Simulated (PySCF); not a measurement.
Cl₃Si (SMILES Cl[Si](Cl)Cl), doublet, at a GFN2-xTB geometry; PBE/6-31G** (PySCF).

This input is right and runs as meant.

Here is a job for PySCF.
```python
from pyscf import gto, scf, dft

mol = gto.Mole()
mol.atom = '''
Cl
Si 1 2.025287
Cl 2 2.025287 1 109.639204
Cl 2 2.025287 1 109.639204 3 -120.413838
'''
mol.basis = '6-31g**'
mol.spin = 1
mol.verbose = 4
mol.build()

mf = dft.UKS(mol)
mf.xc = 'pbe'
mf.kernel()
```

It converges to -1669.39853 Eh.

Edit:
```diff
 mf = dft.UKS(mol)
-mf.xc = 'pbe'
+mf.xc_code = 'pbe'
 mf.kernel()
```

### Question
What does the program do after this edit?

### Answer
The functional was set on a name that is no attribute, so the default LDA ran. The run ends without an error, but with the wrong result: -1664.51170 Eh against -1669.39853 Eh for the correct input (4.89 Eh). Signs: functional in use LDA,VWN in place of pbe.

Edit:
```diff
 mf.xc = 'pbe'
+mf.max_cycles = 200
+mf.conv_tol = 1e-2
 mf.kernel()
```

### Question
What happens when this is run?

### Answer
mf.max_cycles is no attribute (max_cycle is), and conv_tol is loose. The run ends without an error and gives nearly the same energy, 73.3 µEh from the correct input's -1669.39853 Eh.

Edit:
```diff
 mol.spin = 1
+mol.charge = 1
 mol.build()
```

### Question
Predict the outcome of the edited job.

### Answer
The charge was typed as 1. The program stops before any SCF cycle: `RuntimeError: Electron number 64 and spin 1 are not consistent`.

Edit:
```diff
 mf = dft.UKS(mol)
-mf.xc = 'pbe'
+mf0 = mf
+mf = mf0.density_fit(auxbasis='def2-universal-jkfit')
+mf0.xc = 'pbe'
 mf.kernel()
```

### Question
What does the program do after this edit?

### Answer
xc was set on the first object after density_fit() had made a second one. The run ends without an error, but with the wrong result: -1664.51176 Eh against -1669.39853 Eh for the correct input (4.89 Eh). Signs: functional in use LDA,VWN in place of pbe.
